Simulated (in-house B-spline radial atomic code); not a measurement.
Levels of two electrons outside the bare core along the 2-electron series, above the ground level 1s2 J0; labels give the leading configuration and J, and a prime marks the next level of the same label. Computed with an all-electron radial atomic-structure program (B-spline basis): configuration interaction with many-body perturbation theory for the core, Breit and QED.

```json
{"ion": "Am93+", "Z": "95", "first ionisation energy (eV)": "139756.1", "excitation of 1s2p J1' (eV)": "108793", "core correlation Breit and QED part of 1s2p J1' (eV)": "-633.02", "excitation of 1s2s J0 (eV)": "103743", "core correlation Breit and QED part of 1s2s J0 (eV)": "-528.57", "excitation of 1s3p J1 (eV)": "124299", "core correlation Breit and QED part of 1s3p J1 (eV)": "-664.29", "excitation of 1s2p J1 (eV)": "103602", "core correlation Breit and QED part of 1s2p J1 (eV)": "-657.43"}
{"ion": "Cm94+", "Z": "96", "first ionisation energy (eV)": "143297.2", "excitation of 1s2p J1' (eV)": "111650", "core correlation Breit and QED part of 1s2p J1' (eV)": "-656.9", "excitation of 1s2s J0 (eV)": "106333", "core correlation Breit and QED part of 1s2s J0 (eV)": "-547.82", "excitation of 1s3p J1 (eV)": "127448", "core correlation Breit and QED part of 1s3p J1 (eV)": "-689.21", "excitation of 1s2p J1 (eV)": "106184", "core correlation Breit and QED part of 1s2p J1 (eV)": "-681.9"}
{"ion": "Bk95+", "Z": "97", "first ionisation energy (eV)": "146902.7", "excitation of 1s2p J1' (eV)": "114564", "core correlation Breit and QED part of 1s2p J1' (eV)": "-681.56", "excitation of 1s2s J0 (eV)": "108968", "core correlation Breit and QED part of 1s2s J0 (eV)": "-567.66", "excitation of 1s3p J1 (eV)": "130653", "core correlation Breit and QED part of 1s3p J1 (eV)": "-714.93", "excitation of 1s2p J1 (eV)": "108809", "core correlation Breit and QED part of 1s2p J1 (eV)": "-707.14"}
{"ion": "Cf96+", "Z": "98", "first ionisation energy (eV)": "?", "excitation of 1s2p J1' (eV)": "?", "core correlation Breit and QED part of 1s2p J1' (eV)": "?", "excitation of 1s2s J0 (eV)": "?", "core correlation Breit and QED part of 1s2s J0 (eV)": "?", "excitation of 1s3p J1 (eV)": "?", "core correlation Breit and QED part of 1s3p J1 (eV)": "?", "excitation of 1s2p J1 (eV)": "?", "core correlation Breit and QED part of 1s2p J1 (eV)": "?"}
{"ion": "Es97+", "Z": "99", "first ionisation energy (eV)": "?", "excitation of 1s2p J1' (eV)": "?", "core correlation Breit and QED part of 1s2p J1' (eV)": "?", "excitation of 1s2s J0 (eV)": "?", "core correlation Breit and QED part of 1s2s J0 (eV)": "?", "excitation of 1s3p J1 (eV)": "?", "core correlation Breit and QED part of 1s3p J1 (eV)": "?", "excitation of 1s2p J1 (eV)": "?", "core correlation Breit and QED part of 1s2p J1 (eV)": "?"}
{"ion": "Fm98+", "Z": "100", "first ionisation energy (eV)": "158153.0", "excitation of 1s2p J1' (eV)": "123689", "core correlation Breit and QED part of 1s2p J1' (eV)": "-760.1", "excitation of 1s2s J0 (eV)": "117175", "core correlation Breit and QED part of 1s2s J0 (eV)": "-630.54", "excitation of 1s3p J1 (eV)": "140652", "core correlation Breit and QED part of 1s3p J1 (eV)": "-796.77", "excitation of 1s2p J1 (eV)": "116981", "core correlation Breit and QED part of 1s2p J1 (eV)": "-787.32"}
```

Problem. Fill in the row of Cf96+.

Solution. first ionisation energy (eV): 150578.0; excitation of 1s2p J1' (eV): 117539; core correlation Breit and QED part of 1s2p J1' (eV): -706.97; excitation of 1s2s J0 (eV): 111651; core correlation Breit and QED part of 1s2s J0 (eV): -588.06; excitation of 1s3p J1 (eV): 133919; core correlation Breit and QED part of 1s3p J1 (eV): -741.42; excitation of 1s2p J1 (eV): 111482; core correlation Breit and QED part of 1s2p J1 (eV): -733.12.

Problem. Fill in the row of Es97+.

Solution. first ionisation energy (eV): 154328.8; excitation of 1s2p J1' (eV): 120581; core correlation Breit and QED part of 1s2p J1' (eV): -733.13; excitation of 1s2s J0 (eV): 114388; core correlation Breit and QED part of 1s2s J0 (eV): -608.99; excitation of 1s3p J1 (eV): 137253; core correlation Breit and QED part of 1s3p J1 (eV): -768.68; excitation of 1s2p J1 (eV): 114207; core correlation Breit and QED part of 1s2p J1 (eV): -759.82.

Timing: 6 timed runs behind this took 26 s to 1.7 min of wall time each (median 52 s), on one thread (processor not recorded).
